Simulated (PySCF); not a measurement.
HAlBrCl, singlet, geometry from GFN2-xTB (such geometries of metal compounds can be far from the true shape).

Input for PySCF:
```python
from pyscf import gto, scf, mcscf
import numpy

mol = gto.M(
    atom='''
Al   -0.72842038    0.20227930   -0.61634360
H    -1.80197530   -0.54091901   -1.39091331
Cl   -0.55134916    2.20647000   -0.73036516
Br    0.58983931   -1.13139149    0.62341680
''',
    basis='sto-3g',
    verbose=3,
)

mf = scf.RHF(mol)
mf.kernel()
mc = mcscf.CASSCF(mf, 8, 8)
mc.fix_spin_(ss=0.0)
mc.kernel()
occ = numpy.linalg.eigvalsh(mc.fcisolver.make_rdm1(mc.ci, mc.ncas, mc.nelecas))[::-1]
ss = mc.fcisolver.spin_square(mc.ci, mc.ncas, mc.nelecas)[0]
print('natural occupations', occ.round(4), ' <S^2>', round(ss, 4))
```

Q: What does this run give for the nuclear repulsion energy, SCF-reference dipole moment, number of basis functions, SCF-reference HOMO-LUMO gap, SCF-reference HOMO energy, total energy?

A: 
The nuclear repulsion energy is 261.7332 Eh and the SCF-reference dipole moment is 1.90 D. The number of basis functions is 37 and the SCF-reference HOMO-LUMO gap comes out as 15.60 eV. The SCF-reference HOMO energy is -8.47 eV and the total energy comes out as -3239.044743 Ha.
